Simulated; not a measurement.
Reactions of CH8BGaGe, SMILES `[BH2][GaH][GeH2][CH3]`.

Program: an electronic-structure code. Geometries: PBE0-D4/def2-TZVP. ΔE: electronic, gas phase. CCSD(T)/CBS adds triple-zeta CCSD(T) − MP2 to the extrapolated MP2 energy (def2 sets, frozen cores). This one scheme is used for every species. Functionals use def2-TZVPP. For Ga, Ge outer-core shells are correlated without core-valence functions, which leaves a few kJ/mol of doubt a bond. Scalar relativity is left out up to krypton. One conformer a species, not always the lowest.

```
                                                                reaction  PBE0-D4 (eV)  CCSD(T)/CBS(def2) (eV)
`[BH2][GaH][GeH2][CH3]` + acetylene → `C#[C][GeH2][CH3]` + `[BH2][GaH2]`          0.24                    0.21
`[BH2][GaH][GeH2][CH3]` + `O=CO` → `[CH3][GeH2][C](=O)O` + `[BH2][GaH2]`          0.64                    0.60
        `[BH2][GaH][GeH2][CH3]` + H₂O → `[BH2][GaH][OH]` + `[CH3][GeH3]`         -0.17                   -0.26
     `[BH2][GaH][GeH2][CH3]` + CH₃SH → `C[S][GeH2][CH3]` + `[BH2][GaH2]`         -0.06                   -0.08
```

Largest T1 diagnostic: 0.016, for `O=CO`.

Wall-clock times of runs on species here: PBE0-D4/def2-TZVP vibrational analysis (10 runs), 0.8 s to 1.9 min each. They ran on 2 to 4 threads of various AMD EPYC, Arm Neoverse and Intel Xeon processors (where recorded), plus one NVIDIA H100 GPU for one of the runs. Some shared hosts and GPUs; development build.
